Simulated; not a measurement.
Computed with an electronic-structure code on PBE0-D4/def2-TZVP structures; ΔE is electronic, products minus reactants. CCSD(T)/CBS is the MP2 limit (def2-TZVPP, def2-QZVPP) plus CCSD(T) − MP2 in def2-TZVPP, frozen cores. Functionals use def2-TZVPP. B3LYP here is the variant with VWN-RPA as its local correlation; programs differ in this. One conformer a species, not always the lowest.

Reaction (substitution at a C–C bond): `CCOBCl` + `C=N[SiH2]N` → `C=N[SiH2]NC` + `COBCl`

```csv
level,ΔE (kJ/mol),difference from CCSD(T)/CBS
PBE-D4,49.5,-4.6
B3LYP-D4,48.5,-5.6
ωB97M-V,52.7,-1.4
B2PLYP,52.0,-2.1
PBE0,52.1,-2.0
HF/def2-TZVPP,50.7,-3.4
HF/def2-QZVPP,50.6,-3.5
SCS-MP2/def2-QZVPP,52.9,-1.2
HF/CBS(def2),50.6,-3.5
MP2/CBS(def2),56.0,1.9
CCSD(T)/CBS,54.1,0
```

Largest T1 diagnostic among the species: 0.012.

CCSD(T)/CBS has its own doubt, a few kJ/mol and more with outer-core shells, so smaller differences from it don't rank the levels.

Wall-clock times of runs on species here: PBE0-D4/def2-TZVP vibrational analysis (3 runs), 70 s to 2.3 min each. They ran on 2 to 4 threads of Intel Xeon Platinum 8488C or Intel Xeon Platinum 8581C (where recorded). Some shared hosts; development build.
